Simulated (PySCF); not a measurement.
These 6 structures share the formula C8H15PS. Theory: PySCF, PBE0-D3(BJ)/def2-SVP geometry optimisation, gas phase. Energies are electronic, without zero-point or thermal terms, for one conformer each. No frequencies were run at this level. Point groups hold within 0.08 Å.

Question: Order them by energy at this level, lowest first, and give relative energies in kcal/mol.
A. `[CH3:1][CH:2]([CH3:3])[CH2:4][P:5]1(=[S:6])[CH2:7][CH:8]=[CH:9][CH2:10]1` with C1–C2–C4–P5 174°, C2–C4–P5–S6 -40°, C4–P5–C7–C8 -89°, P5–C7–C8–C9 -14°, C8–C9–C10–P5 14°, C4–P5–C10–C9 87°
B. `[CH2:1]=[CH:2][P@:3](=[S:4])(/[CH:5]=[CH:6]\[CH3:7])[CH:8]([CH3:9])[CH3:10]` with C1–C2–P3–S4 -1°, C2–P3–C5–C6 77°, C2–P3–C8–C9 174°
C. `[CH2:1]=[CH:2][P@:3]([CH3:4])(=[S:5])[CH:6]1[CH2:7][CH2:8][CH2:9][CH2:10]1` with C1–C2–P3–C4 126°, C2–P3–C6–C7 61°, P3–C6–C7–C8 139°, C6–C7–C8–C9 -37°, C7–C8–C9–C10 43°, C8–C9–C10–C6 -32°
D. `[CH3:1][CH:2]([CH3:3])[C:4]1=[CH:5][CH2:6][P@:7]([CH3:8])(=[S:9])[CH2:10]1` with C1–C2–C4–C5 123°, C4–C5–C6–P7 -16°, C5–C6–P7–C8 -84°, C6–P7–C10–C4 -21°, C2–C4–C10–P7 -164°
E. `[CH2:1]=[CH:2][P:3]1(=[CH:4][CH3:5])[CH2:6][CH2:7][S:8][CH2:9][CH2:10]1` with C1–C2–P3–C4 108°, C2–P3–C6–C7 165°, P3–C6–C7–S8 -65°, C6–C7–S8–C9 63°, C7–S8–C9–C10 -63°
F. `[CH2:1]=[CH:2][P@@:3](=[S:4])([C:5](=[CH2:6])[CH3:7])[CH:8]([CH3:9])[CH3:10]` with C1–C2–P3–S4 0°, C2–P3–C5–C6 48°, C2–P3–C8–C9 65°

Answer: D (0.0), A (3.2), C (6.7), B (28.1), F (28.3), E (68.4).

Neighbours under 2.5 kcal/mol apart (C=C[P@](=S)(/C=C\C)C(C)C and C=C[P@@](=S)(C(=C)C)C(C)C) can change places with a better method, another conformer or zero-point energy.

| SMILES | E (Eh) | E rel (kcal/mol) | dipole (D) | point group | A, B, C (MHz) |
| --- | --- | --- | --- | --- | --- |
| CC(C)C1=CC[P@](C)(=S)C1 | -1052.38117 | 0.0 | 4.99 | C1 | 1876, 539.0, 526.1 |
| CC(C)CP1(=S)CC=CC1 | -1052.37610 | 3.2 | 4.32 | C1 | 1301, 730.3, 605.5 |
| C=C[P@](C)(=S)C1CCCC1 | -1052.37042 | 6.7 | 4.22 | C1 | 1407, 728.3, 682.7 |
| C=C[P@](=S)(/C=C\C)C(C)C | -1052.33634 | 28.1 | 4.08 | C1 | 1203, 781.8, 683.5 |
| C=C[P@@](=S)(C(=C)C)C(C)C | -1052.33599 | 28.3 | 4.04 | C1 | 1001, 900.1, 785.9 |
| C=CP1(=CC)CCSCC1 | -1052.27215 | 68.4 | 1.90 | C1 | 1268, 780.9, 629.6 |

Q: How do the relative energies change in single points at PBE0/pcSseg-1 (no added dispersion term) on the same geometries?

A: 
```tsv
SMILES	PBE0-D3(BJ)/def2-SVP (kcal/mol)	PBE0/pcSseg-1 (kcal/mol)	shift
CC(C)C1=CC[P@](C)(=S)C1	0.0	0.0	0.0
CC(C)CP1(=S)CC=CC1	3.2	4.7	+1.5
C=C[P@](C)(=S)C1CCCC1	6.7	8.9	+2.2
C=C[P@](=S)(/C=C\C)C(C)C	28.1	28.7	+0.6
C=C[P@@](=S)(C(=C)C)C(C)C	28.3	29.0	+0.7
C=CP1(=CC)CCSCC1	68.4	69.9	+1.5
```

Each column counts from its own lowest isomer. The order is unchanged; the largest shift is 2.2 kcal/mol.

Wall times with 25 atoms in the input: PBE0/pcSseg-1 NMR shielding (6 runs), 53 s to 2.8 min each; PBE0-D3(BJ)/def2-SVP geometry optimisation (6 runs), 2.3 to 7.2 min each. They ran on one thread of various Arm Neoverse and Intel Xeon processors (where recorded). The times give a sense of scale, and aren't a controlled comparison. Some hosts were shared, so the times are rough.
